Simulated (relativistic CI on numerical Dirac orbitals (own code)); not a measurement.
Line list: Electric-dipole lines, Es17+

These numbers are calculated, not measured: Dirac-Coulomb-Breit CI, orbitals from a KLI potential per configuration, model QED (radiative potential, 1s self-energy scaled to tabulated hydrogen-like ionisation energies), unscaled Slater integrals (own radial code, finite nucleus).

Configurations in the expansion (outside the closed core [Xe] 4f14): 5d10.5f2.6s2, 5d10.5f.6s2.6p, 5d10.5f4, 5d10.5f2.6s.6p, 5d10.5f3.6s, 5d10.5f.6s.6p2, 5d10.5f3.6p, 5d10.5f2.6s.6d, 5d10.6s2.6p.6d, 5d10.5f.6s2.5g, 5d10.5f.6s2.6d, 5d9.5f3.6s2, 5d10.6s2.6p2, 5d10.6s.6p3, 5d10.6s.6p2.6d, 5d10.5f2.6p2, 5d10.5f.6p3, 5d10.5f.5g.6p2, 5d10.5f.6p2.6d, 5d10.6s2.6d2, 5d10.6s.6p.6d2, 5d10.6s.6d3, 5d10.5f.6s.6p.6d, 5d10.5f.6p.6d2, 5d10.6s.5g.6p.6d. Double excitations out of closed p, d and f shells are left out; levels of such configurations are missing from the list, as are those of other unlisted configurations, and high levels can miss mixing partners. Some configurations lack a partner that the ground configuration has and come out too high, among them 5d9.5f3.6s2.

```csv
λ vac (nm),Lower,Upper,A (s⁻¹),E lower (cm⁻¹),E upper (cm⁻¹)
21.358,5d10.5f2.6s2 3H_4 [1],5d10.5f2.6s.6p 5G°_4 [199],3.04e+09,0,468202
21.718,5d10.5f2.6s2 3F_2 [2],5d10.5f.6s.6p2 5F°_1 [200],7.19e+09,8205,468650
21.910,5d10.5f2.6s2 3H_4 [1],5d10.5f2.6s.6p 5F°_4 [184],4.21e+09,0,456407
22.573,5d10.5f2.6s2 3H_5 [3],5d10.5f2.6s.6p 5G°_5 [193],2.35e+09,20278,463285
22.579,5d10.5f2.6s2 3H_4 [1],5d10.5f2.6s.6p 5G°_3 [168],1.91e+09,0,442898
23.483,5d10.5f2.6s2 3H_6 [8],5d10.5f2.6s.6p 3H°_6 [189],1.84e+09,35798,461631
37.977,5d10.5f3.6s 5I°_4 [19],5d10.5f3.6p 3H_4 [182],3.51e+09,192570,455886
38.463,5d10.5f3.6s 5I°_5 [20],5d10.5f3.6p 5K_6 [188],2.88e+09,200829,460822
38.649,5d10.5f.6s2.6p 3G_4 [14],5d10.5f3.6s 3G°_3 [153],2.58e+09,56522,315262
39.144,5d10.5f.6s2.6p 3G_3 [4],5d10.5f.6s.6p2 5G°_2 [104],1.52e+09,20364,275833
39.207,5d10.5f3.6s 5I°_5 [20],5d10.5f3.6p 3H_4 [182],5.77e+09,200829,455886
39.293,5d10.5f3.6s 5I°_6 [24],5d10.5f3.6p 5I_5 [198],4.24e+09,213239,467735
39.612,5d10.5f.6s2.6p 3G_3 [4],5d10.5f3.6s 5D°_3 [101],8.53e+08,20364,272811
40.391,5d10.5f3.6s 5I°_6 [24],5d10.5f3.6p 5K_6 [188],3.85e+09,213239,460822
40.442,5d10.5f3.6s 5I°_4 [19],5d10.5f3.6p 5K_5 [166],6.71e+09,192570,439840
40.709,5d10.5f3.6s 3G°_5 [27],5d10.5f3.6p 5I_5 [198],2.37e+09,222092,467735
41.103,5d10.5f.6s2.6p 3D_3 [12],5d10.5f3.6s 3G°_4 [132],1.43e+09,49195,292485
41.793,5d10.5f.6s2.6p 3F_2 [7],5d10.5f3.6s 5D°_3 [101],1.43e+09,33537,272811
41.839,5d10.5f3.6s 5I°_5 [20],5d10.5f3.6p 5K_5 [166],2.83e+09,200829,439840
41.888,5d10.5f3.6s 3G°_5 [27],5d10.5f3.6p 5K_6 [188],1.92e+09,222092,460822
```

Terms are leading LS components. Brackets give the number of a level in order of energy, since labels repeat. The list gives strong lines, with weight on those to low levels, without lines whose two gauges differ by over a factor of 2.5, among the lowest 200 of 3345 levels, so that lines to higher ones, which can be the strongest, are missing. Levels whose partners in the same complex of configurations lie outside the list can be far off, and so can their lines. Rates are taken at the computed energies, electric ones in the length gauge.

At this charge transitions that keep the count of f electrons are usually good to a few per cent. Terms inside the open d or f shell come out 10 to 20 % too wide with unscaled integrals. Levels that differ in their count of f electrons can be misplaced by several ten thousand cm⁻¹, since the correlation energy of f electrons is missing or only estimated; rates across such gaps can be off by orders of magnitude.

LS names give the leading component of a level, which can be under half, so a name can repeat, a term be missing and a line seem to break the LS rules.

Cost: the calculation behind this took 6.4 s (wall time) on one thread of Arm Neoverse N1. The host was shared, so the time is rough.
